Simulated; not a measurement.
Exchange energies: the exact (Fock) value of the Kohn-Sham orbitals and density-functional approximations, as 100 (|E| - |E exact|)/|E exact|, negative where the magnitude is too small. Species: Al2+ [Ne] 3s1; N3+ [He] 2s2; Sn3+ [Kr] 4d10 5s1. Method: non-relativistic Kohn-Sham, r2SCAN, spin-polarised, spherical densities, point nucleus; meta-GGA in the generalised Kohn-Sham scheme; computed with a radial shooting solver on a logarithmic mesh with Libxc functionals. Every spin shell is full or empty, so the densities are truly spherical. Functionals are evaluated on that one density, not self-consistently.

| functional | Al2+ | N3+ | Sn3+ |
|---|---|---|---|
| exact (hartree) | -17.6743 | -5.13099 | -158.092 |
| LDA | -8.53 | -12.80 | -4.90 |
| PBE | -0.55 | -1.00 | -0.46 |
| PBEsol | -3.68 | -5.29 | -2.30 |
| RPBE | +0.12 | +0.55 | -0.26 |
| PW91 | -0.14 | -0.67 | -0.04 |
| PW86 | +0.60 | +0.68 | -0.22 |
| WC | -1.72 | -3.04 | -0.90 |
| AM05 | -7.33 | -10.10 | -4.56 |
| G96 | +0.11 | -0.17 | +0.32 |
| APBE | +0.65 | +0.56 | +0.27 |
| revTPSS | -0.30 | +0.29 | -0.94 |
| SCAN | +0.31 | -0.34 | +0.16 |
| r2SCAN | +0.10 | -0.41 | -0.11 |
| MS2 | +0.22 | +0.55 | -0.61 |
| Tao-Mo | +0.02 | +0.65 | -0.83 |

Run times: 3 timed runs behind this took 0.09 to 0.22 s of wall time each, on one thread (processor not recorded).
